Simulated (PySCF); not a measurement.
From one molecule to another.

First species: C₄H₄FN₃O.
Geometry (GFN2-xTB, Å), atoms numbered from 1 in this order:
```
atom  x, y, z in Å
C1    -2.0878    0.4167    0.2390
C2    -1.0792   -0.6181   -0.1270
O3    -1.2813   -1.7480   -0.4541
N4     0.2514   -0.1166   -0.0507
N5     0.5352    1.1527    0.3122
N6     1.7855    1.3268    0.2958
C7     2.4144    0.1876   -0.0779
C8     1.4410   -0.7480   -0.3043
F9     1.5120   -2.0042   -0.6838
H10   -1.8977    0.7697    1.2501
H11   -3.0849   -0.0072    0.1672
H12   -1.9904    1.2724   -0.4254
H13    3.4775    0.1166   -0.1588
```

Second species: C₄H₅NOSi.
InChI=1S/C4H5NOSi/c1-2-7(3-5)4-6/h2,4,7H,1H2/t7-/m1/s1

Levels: PBE0/def2-SVPD for dipole moment, HOMO energy, LUMO energy, HOMO–LUMO gap, static isotropic polarisability and electronic spatial extent ⟨r²⟩ about the centre of nuclear charge; TDDFT PBE0/def2-SVPD for lowest singlet excitation; TDA PBE0/def2-SVPD for lowest triplet excitation (Tamm–Dancoff); GFN2-xTB for rotational constant A and rotational constant C. Geometries: GFN2-xTB. Each species is one conformer at its optimised geometry, gas phase, non-relativistic unless stated; the electronic structure was computed with PySCF and density fitting.

Dipoles, sizes and rotational constants follow the conformer. The torsions of the flexible species, by atom-mapped SMILES:
- `[CH3:1][C:2](=[O:3])[n:4]1[n:5][n:6][cH:7][c:8]1[F:9]`: C1–C2–N4–N5 0°
- `[CH2:1]=[CH:2][Si@H:3]([C:4]#[N:5])[CH:6]=[O:7]`: C1–C2–Si3–C4 -49°, C2–Si3–C6–O7 -14°

| property | column X | column Y |
| --- | --- | --- |
| dipole moment | 2.84 D | 0.42 D |
| HOMO energy | -7.65 eV | -8.18 eV |
| LUMO energy | -2.28 eV | -2.00 eV |
| HOMO–LUMO gap | 5.37 eV | 6.18 eV |
| lowest singlet excitation | 3.22 eV | 4.61 eV |
| lowest triplet excitation (Tamm–Dancoff) | 2.49 eV | 3.92 eV |
| static isotropic polarisability | 79.0 au | 69.0 au |
| electronic spatial extent ⟨r²⟩ about the centre of nuclear charge | 1031 bohr² | 1032 bohr² |
| rotational constant A | 2.290 GHz | 2.723 GHz |
| rotational constant C | 1.120 GHz | 1.055 GHz |

Task: Which column belongs to which species?

Result: Column X is the second species and column Y the first. The first has 13 atoms and 66 electrons, the second 12 and 58.

Task: How does each property change from the first species to the second?

Result: dipole moment +2.42 D; HOMO energy +0.53 eV; LUMO energy -0.28 eV; HOMO–LUMO gap -0.81 eV; lowest singlet excitation -1.39 eV; lowest triplet excitation (Tamm–Dancoff) -1.43 eV; static isotropic polarisability +10.0 au; electronic spatial extent ⟨r²⟩ about the centre of nuclear charge -1 bohr²; rotational constant A -0.433 GHz; rotational constant C +0.065 GHz.

On the first: The polarisability is 10.23 Å³ as a volume (1 au = 0.148185 Å³), or 1.05 au for each of the 66 electrons. A dipole of 0.42 D is allowed in Cs, and pure rotational transitions are dipole-allowed.

On the second: The vertical singlet–triplet gap S1 − T1 is 0.73 eV (TDDFT singlet less Tamm–Dancoff triplet; S1: HOMO→LUMO, weight 0.95; T1: HOMO→LUMO, weight 0.94). The polarisability is 11.70 Å³ as a volume (1 au = 0.148185 Å³), or 1.36 au for each of the 58 electrons.

Of two timed runs behind this (TDDFT PBE0/def2-SVPD; inputs of 12 to 13 atoms), the shorter took 46 s of wall time and the longer 80 s, on one thread of Arm Neoverse V2 or Intel Xeon at 2.5 GHz. The hosts were shared with other jobs.
